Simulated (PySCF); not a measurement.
Cartesian coordinates in Å; atom numbers follow the order of the lines, from 1:
```xyz
17

Mo   -0.008    0.002   -1.183
C    -0.004    0.001    0.924
N    -0.004    0.000    2.095
C     0.010   -0.001    3.499
H     0.537    0.889    3.874
H     0.524   -0.899    3.873
H    -1.018    0.007    3.890
C    -0.008   -0.001   -3.214
O    -0.008   -0.005   -4.360
C     2.039   -0.009   -1.174
O     3.183   -0.016   -1.169
C    -2.054    0.013   -1.169
O    -3.198    0.016   -1.159
C     0.006    2.048   -1.175
O     0.013    3.192   -1.166
C    -0.018   -2.045   -1.167
O    -0.020   -3.189   -1.159
```

- shielding tensors at PBE0/pcSseg-1 (def2-TZVP on Mo) (GIAO)
- coordinates at the PBE0-D3(BJ)/def2-SVP level
- code: PySCF 2.14
- no solvent model, a single conformation, scalar relativity only through the core potential, equivalent nuclei averaged

Shifts are taken against calculated references (same method and geometry level): $^{13}$C, $^{1}$H vs TMS; $^{15}$N vs NH3; H2O for $^{17}$O.

```
          atoms   nucleus  count  δ (ppm)
             C8  $^{13}$C      1    218.3
             O9  $^{17}$O      1        ?
       H5/H6/H7   $^{1}$H      3        ?
O11/O13/O15/O17  $^{17}$O      4    420.5
             N3  $^{15}$N      1    182.2
C10/C12/C14/C16  $^{13}$C      4    217.3
             C2  $^{13}$C      1    174.4
             C4  $^{13}$C      1     27.1
```

Fill in the missing shifts.

Answers


- H5/H6/H7: 3.33 ppm, hydrogen on a carbon bonded to N
- O9: 422.4 ppm, oxygen bonded to C

Mo is described by an effective core potential, so it has no shielding of its own here; spin–orbit effects on the atoms bonded to it, which can be large, are absent, and the values of these neighbours are rough. Shifts are as computed, not scaled to solution data. Of 1309 compounds with measured shifts, 239 miss one by over three times the rms of a fit or turn the order of signals round; such compounds aren't used in these exercises. Unscaled 17O shifts of doubly bonded oxygen tend to come out too high, by tens of ppm or more. Experimental scales use liquid or dissolved standards, which lie at an offset from isolated NH3 (liquid NH3: subtract about 20 ppm) and H2O (liquid H2O: subtract about 36 ppm). Unscaled 15N shifts of sp2 nitrogen come out 20 to 40 ppm too high even then.

Timing: the PBE0/pcSseg-1 Mo:def2-TZVP NMR shielding run behind this (17 atoms in its input) took 56 s of wall time on 2 threads of Intel Xeon 6975P-C, with a peak memory of 2.2 GiB. The host was shared with other jobs, which can slow a run.
